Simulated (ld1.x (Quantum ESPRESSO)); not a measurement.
## Building the PAW potential for Pm (LDA (PZ), scalar-relativistic).

```json
{
 "Element": "promethium",
 "Generator": "ld1.x (Quantum ESPRESSO) 7.5",
 "Type": "PAW",
 "Functional": "LDA (PZ)",
 "Relativity": "scalar-relativistic",
 "Frozen core": "[Kr] 4d10 4f4",
 "Valence charge": "11",
 "Reference configuration": "5s2 5p6 5d1 6s2 6p0",
 "Partial waves": "5s (bound): rcut 2.25, rcutus 2.80 bohr; 6s (bound): rcut 2.25, rcutus 2.80 bohr; 5p (bound): rcut 2.50, rcutus 2.65 bohr; 6p (bound, empty): rcut 2.50, rcutus 2.65 bohr; 5d (bound): rcut 2.25, rcutus 3.10 bohr; 5d channel at 0.95 Ry: rcut 2.25, rcutus 3.10 bohr; 5f channel at 0.3 Ry: rcut 2.80, rcutus 3.30 bohr; 5f channel at 1.95 Ry: rcut 2.80, rcutus 3.30 bohr",
 "Local potential": "all-electron potential smoothed inside 2.25 bohr (lloc = -2)",
 "Core correction": "a·sin(br)/r model core, default radius (core density twice the valence density)",
 "Augmentation charge": "PSQ, inside the norm-conserving radii"
}
```

All-electron outer shells of the reference configuration (LDA (PZ), scalar-relativistic, ld1.x):

```tsv
shell	level (eV)	outermost node (bohr)	outermost maximum (bohr)
4d	-129.20	0.29	0.60
5s	-45.34	0.70	1.27
5p	-25.43	0.75	1.44
4f	-7.69	–	0.62
6s	-4.08	1.70	3.50
5d	-2.98	0.85	2.07
6p	-1.40	2.03	4.72
```

**Question.** Estimate the cutoffs (Ry, on a coarse ladder) from which the occupation-weighted sum of valence levels, in a spherical-Bessel basis at the reference potential, stays within 10 and 1 mRy of its value at 400 Ry.

**Answer.** 12 Ry and 21 Ry.

**Question.** What does a ghost test show?

**Answer.** No extra level below or beside the all-electron valence levels (s, p, d, f tested).

**Question.** Is the overlap operator S = 1 + Σ q|β⟩⟨β| positive definite (Bessel basis up to 400 Ry)?

**Answer.** Yes: its lowest eigenvalue is 0.05 (s channel).

Its largest configuration-test error is -17 meV (5s2 5p6 5d1 6s0 6p0). Test run stopped at test 8 of 9 (negative rho), 2 before it not solved. Not counted: 5s2 5p6 5d0 6s0 6p0 (solver errors, printed error -446 eV); 5s2 5p5 5d1 6s2 6p0 (solver errors, printed error -427 eV).

The run behind this took 4 s of wall time on one thread (processor not recorded).
